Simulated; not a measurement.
Values are calculated unless marked as measured or tabulated.
Question: Fm3+, configuration [Rn] 5f11. Level of theory: Dirac Kohn-Sham, PBE, spin-unpolarised, spherical densities, point nucleus; open shells fill j = l - 1/2 first (a radial shooting solver on a logarithmic mesh with Libxc functionals). Some entries of the table are withheld. Estimate them.

| orbital | occ. | eigenvalue (eV) | <r> (bohr) | <1/r> (bohr^-1) |
|---|---|---|---|---|
| 1s1/2 | 2 | -142597.5 | 0.01196 | 145.0 |
| 2s1/2 | 2 | -27535.64 | 0.04936 | 37.36 |
| 2p1/2 | 2 | -26603.66 | 0.03949 | 37.16 |
| 2p3/2 | 4 | -20747.30 | 0.05089 | 25.12 |
| 3s1/2 | 2 | -7150.455 | 0.1292 | 13.41 |
| 3p1/2 | 2 | -6730.344 | 0.1208 | 13.27 |
| 3p3/2 | 4 | -5351.352 | 0.1412 | 10.07 |
| 3d3/2 | 4 | -4715.904 | 0.1211 | 9.976 |
| 3d5/2 | 6 | -4451.533 | 0.1270 | 9.396 |
| 4s1/2 | 2 | -1927.919 | 0.2788 | 5.743 |
| 4p1/2 | 2 | -1734.773 | 0.2759 | 5.618 |
| 4p3/2 | 4 | -1360.407 | 0.3148 | 4.524 |
| 4d3/2 | 4 | -1062.719 | 0.3084 | 4.351 |
| 4d5/2 | 6 | -996.4059 | 0.3195 | 4.146 |
| 4f5/2 | 6 | -604.1531 | 0.3022 | 3.908 |
| 4f7/2 | 8 | -585.7358 | 0.3075 | 3.831 |
| 5s1/2 | 2 | -465.4391 | 0.5667 | 2.604 |
| 5p1/2 | 2 | -386.1131 | 0.5841 | 2.487 |
| 5p3/2 | 4 | -289.1638 | 0.6655 | 2.068 |
| 5d3/2 | 4 | -174.8322 | 0.7271 | 1.849 |
| 5d5/2 | 6 | -160.5008 | 0.7548 | 1.767 |
| 6s1/2 | 2 | -88.9194 | 1.240 | 1.090 |
| 6p1/2 | 2 | -65.0411 | (1) | 0.9710 |
| 6p3/2 | 4 | -49.3554 | (2) | 0.7950 |
| 5f5/2 | 6 | (3) | 1.050 | 1.265 |
| 5f7/2 | 5 | (4) | 1.082 | 1.228 |
| 7s1/2 | 0 | -24.5325 | 2.929 | 0.4334 |
| 6d3/2 | 0 | -24.1420 | 2.258 | 0.5578 |
| 6d5/2 | 0 | -23.0092 | 2.360 | 0.5310 |
| 7p1/2 | 0 | -19.1062 | 3.367 | 0.3756 |
| 7p3/2 | 0 | -16.5400 | 3.802 | 0.3322 |

Answer: 
(1) 6p1/2 <r> (bohr): 1.372
(2) 6p3/2 <r> (bohr): 1.621
(3) 5f5/2 eigenvalue (eV): -35.5218
(4) 5f7/2 eigenvalue (eV): -33.4439

Timing: the run behind this took 0.33 s of wall time on one thread (processor not recorded).
